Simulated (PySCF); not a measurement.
**Removing an electron from In(OMe2)Cl3**

Compound: In(OMe2)Cl3, C2H6Cl3InO.
Geometry (PBE0-D3(BJ)/def2-SVP, Å), atoms numbered from 1 in this order:
```
atom  x, y, z in Å
In1    0.3940   -0.3251   -1.9215
O2     0.1398   -0.2703    0.3264
C3    -1.1678   -0.5173    0.8252
C4     0.8570    0.7414    1.0183
H5    -1.5827   -1.3463    0.2376
H6    -1.8011    0.3776    0.7105
H7    -1.1077   -0.8067    1.8857
H8     0.3440    1.7126    0.9247
H9     0.9535    0.4638    2.0793
H10    1.8526    0.7982    0.5594
Cl11   2.7301   -0.2222   -2.0269
Cl12  -0.8044    1.6545   -2.2892
Cl13  -0.7767   -2.3124   -2.3072
```

Level: wB97X-D/def2-SVPD (PySCF). Frontier orbitals with their largest atomic shares (Löwdin; up to four atoms above 4 %):

```json
{"orbital": "HOMO−3", "ε (eV)": "-10.94", "main atoms": "Cl12 48 %, Cl11 31 %, Cl13 11 %, In1 7 %"}
{"orbital": "HOMO−2", "ε (eV)": "-10.91", "main atoms": "Cl13 48 %, Cl11 27 %, Cl12 17 %, In1 6 %"}
{"orbital": "HOMO−1", "ε (eV)": "-10.87", "main atoms": "Cl12 38 %, Cl11 30 %, Cl13 25 %, In1 6 %"}
{"orbital": "HOMO", "ε (eV)": "-10.76", "main atoms": "?"}
{"orbital": "LUMO", "ε (eV)": "-0.54", "main atoms": "In1 36 %, Cl11 20 %, Cl13 19 %, Cl12 17 %"}
{"orbital": "LUMO+1", "ε (eV)": "1.52", "main atoms": "In1 47 %, Cl11 8 %, O2 8 %, Cl12 8 %"}
{"orbital": "LUMO+2", "ε (eV)": "1.67", "main atoms": "In1 34 %, Cl11 10 %, Cl12 10 %, Cl13 9 %"}
```

Task: What vertical ionisation energy does ΔSCF give, and how far is −ε(HOMO) from it?

Result: ΔSCF: 11.15 eV (1076 kJ/mol; threshold wavelength 111 nm); ⟨S²⟩ of the doublet left behind is 0.756, against 0.75 for a pure doublet. −ε(HOMO) is 10.76 eV, 0.39 eV below it. For the exact functional −ε(HOMO) would equal the first vertical ionisation energy; wB97X-D (range-separated hybrid) falls short of its own ΔSCF value by 3 %. Holes in the HOMO−1 and HOMO−2 were tried too where these lie within 1.2 eV of the HOMO; the lowest converged state counts.

Task: On which atoms does the HOMO lie?

Result: Cl12 (chlorine bonded to In) 62 %, Cl13 (chlorine bonded to In) 25 %, Cl11 (chlorine bonded to In) 12 %, so more than half of it is on one atom. The HOMO−1 lies 0.11 eV lower.

Task: And the vertical electron affinity, the fundamental gap, Mulliken's electronegativity and the hardness (with the factor ½)?

Result: EA = 0.46 eV by ΔSCF (−ε(LUMO) = 0.54 eV). IE − EA = 10.69 eV against an orbital gap of 10.22 eV; (IE + EA)/2 = 5.81 eV; (IE − EA)/2 = 5.34 eV.

Task: Shift the occupied levels rigidly so that −ε(HOMO) equals the ΔSCF value. What binding energies result?

Result: The shift is +0.39 eV: HOMO 11.15, HOMO−1 11.26, HOMO−2 11.30, HOMO−3 11.33 eV. A rigid shift is only a rough guide to the deeper ionisations.

Task: What total energies stand behind the ΔSCF value?

Result: E(N) = -1725.42636 Eh and E(N − 1) = -1725.01667 Eh at the same geometry, 0.40969 Eh apart. With one more electron, E(N + 1) = -1725.44309 Eh.

Task: The lowest singlet excitation (vertical TDDFT, same level) lies at 5.67 eV. How far is it below IE − EA?

Result: IE − EA = 10.69 eV, so by 5.02 eV.

Task: How many of the 10 lowest singlet excitations (vertical TDDFT, same level) lie below the ionisation energy?

Result: All 10; they run from 5.67 to 8.03 eV.

Geometry: PBE0-D3(BJ)/def2-SVP; no solvent, vibrations or thermal averaging. Atoms past krypton carry effective core potentials; spin–orbit coupling is left out.

These values come from a run that also computed excited states and ΔSCF ions. On Arm Neoverse V2, one thread, shared host, this took 6.5 min wall (grids of density and orbitals included) and 1.3 GiB of memory at its peak.

wB97X-D is run here without its empirical dispersion term; that term would change no orbital, density or response property at a fixed geometry.
